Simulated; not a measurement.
Ionisation ladder of iodine, from I XLV to I LIII. Each ion is in the ground configuration listed by NIST, and IE = E(next ion) - E(this ion), with E = 0 for the bare nucleus. All-electron calculation, Dirac Kohn-Sham, PBE, spin-unpolarised, spherical densities, point nucleus; open shells are shared between the two j in proportion to 2j + 1. Program: a radial shooting solver on a logarithmic mesh with Libxc functionals.

species   configuration  E (hartree)  IE, Delta-SCF (eV)  -e(HOMO) (eV)   HOMO  <r> HOMO (bohr)  IE, NIST (eV)    kind  error (eV)
I XLV      [He] 2s2 2p5  -5073.04132              7690.4         7467.0  2p3/2            0.101           7563  theory      +127.4
I XLVI     [He] 2s2 2p4  -4790.42568              7926.3         7699.9  2p3/2           0.0999           7811  theory      +115.3
I XLVII    [He] 2s2 2p3  -4499.13979              8163.9         7934.7  2p3/2           0.0991           8044  theory      +119.9
I XLVIII   [He] 2s2 2p2  -4199.12082              8402.8         8170.9  2p3/2           0.0983           8601  theory      -198.2
I XLIX     [He] 2s2 2p1  -3890.32319              8642.2         8408.0  2p3/2           0.0975           8867  theory      -224.8
I L            [He] 2s2  -3572.72690              9228.8         9128.4  2s1/2            0.110           9196  theory       +32.8
I LI           [He] 2s1  -3233.57322              9424.4         9328.2  2s1/2            0.110         9421.1  theory        +3.3
I LII              [He]  -2887.23453               38886          38461  1s1/2           0.0271        38717.0  theory      +169.1
I LIII              1s1  -1458.19687               39680          39304  1s1/2           0.0269        39721.5  theory       -42.0

Reference values: NIST Atomic Spectra Database (exp. = measured, semi-emp. = semi-empirical, theory = theoretical value adopted there). The ionisation energy per charge of the ion left behind rises most, in proportion, at I LII ([He]), from 184.79 to 747.81 eV. Spin polarisation and multiplet splitting are left out, so open shells lie too high by an amount that depends on their filling. Sharing an open shell by 2j + 1 raises it above the true ground level by a part of the spin-orbit splitting, which enters the differences from NIST. Nuclear size, the Breit interaction and QED, all absent here, shift the 1s and 2s values of heavy ions.

Beside tabulated values, note that spin-unpolarised runs miss the spin-polarisation part of the exchange energy of open shells.

Run times: 9 timed runs behind this needed 0.02 to 0.04 s of wall time each (median 0.04 s), on one thread (processor not recorded).
